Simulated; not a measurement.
Reactions of ClFGeH$_{4}$SSi (`[F][Ge]([SiH3])([SH])[Cl]`).

Computed with an electronic-structure code on PBE0-D4/def2-TZVP structures; ΔE is electronic, products minus reactants. CCSD(T)/CBS adds triple-zeta CCSD(T) − MP2 to the extrapolated MP2 energy (def2 sets, frozen cores). This one scheme is used for every species. Functionals use def2-TZVPP. B3LYP here is the variant with VWN-RPA as its local correlation; programs differ in this. Elements past krypton have def2 core potentials. For Ge, In outer-core shells are correlated without core-valence functions, which leaves a few kJ/mol of doubt a bond. Scalar relativity is left out up to krypton. One conformer a species, not always the lowest. Close contacts that the SMILES don't draw, and that count in the energies: Cl···B 2.08 Å in `BC(C)(F)Cl`.

```
                                                                                              reaction  B3LYP-D4 (kJ/mol)  ωB97M-V (kJ/mol)  CCSD(T)/CBS(def2) (kJ/mol)
             `[F][Ge]([SiH3])([SH])[Cl]` + `BC(C)(F)Cl` → `[F][Ge]([SH])([Cl])[Cl]` + `BC(C)(F)[SiH3]`                -57               -65                         -62
   `[F][Ge]([SiH3])([SH])[Cl]` + `[AlH2][NH][SiH3]` → `[AlH2][N]([SiH3])[SiH3]` + `[F][GeH]([SH])[Cl]`                -22               -31                         -29
                        `[F][Ge]([SiH3])([SH])[Cl]` + `CC(F)S` → `CC(F)S[SiH3]` + `[F][GeH]([SH])[Cl]`                -22               -28                         -26
      `[F][Ge]([SiH3])([SH])[Cl]` + `C=C[Si](N)(O)Cl` → `C=C[Si](N)(Cl)O[SiH3]` + `[F][GeH]([SH])[Cl]`                -82               -85                         -83
`[F][Ge]([SiH3])([SH])[Cl]` + `O[Si](O)(F)O[SiH3]` → `O[Si](F)(O[SiH3])O[SiH3]` + `[F][GeH]([SH])[Cl]`                -78               -80                         -79
              `[F][Ge]([SiH3])([SH])[Cl]` + `[CH3][InH2]` → `[SiH3][CH2][InH2]` + `[F][GeH]([SH])[Cl]`                 22                12                          12
                        `[F][Ge]([SiH3])([SH])[Cl]` + `O[Si]S` → `[SiH3]O[Si]S` + `[F][GeH]([SH])[Cl]`                -73               -77                         -76
```

Largest T1 diagnostic: 0.015, for `O[Si]S`.

Wall times of runs on species here (5 to 15 atoms): PBE0-D4/def2-TZVPP single point (17 runs), 1.2 to 7 s each on 2 to 4 threads, plus one NVIDIA H100 GPU for 3 of the runs; B97M-V/def2-TZVPP single point (12 runs), 3.1 to 17 s each on 2 to 4 threads; CCSD(T)/def2-TZVPP single point (17 runs), 1.8 s to 6.6 min each on 2 to 4 threads, plus one NVIDIA H100 GPU for 4 of the runs; PBE0-D4/def2-TZVP vibrational analysis (12 runs), 64 s to 4.3 min each on 2 to 4 threads. They ran on various AMD EPYC, Arm Neoverse and Intel Xeon processors (where recorded). Some hosts and some GPUs were shared with other jobs. The program was a development build.
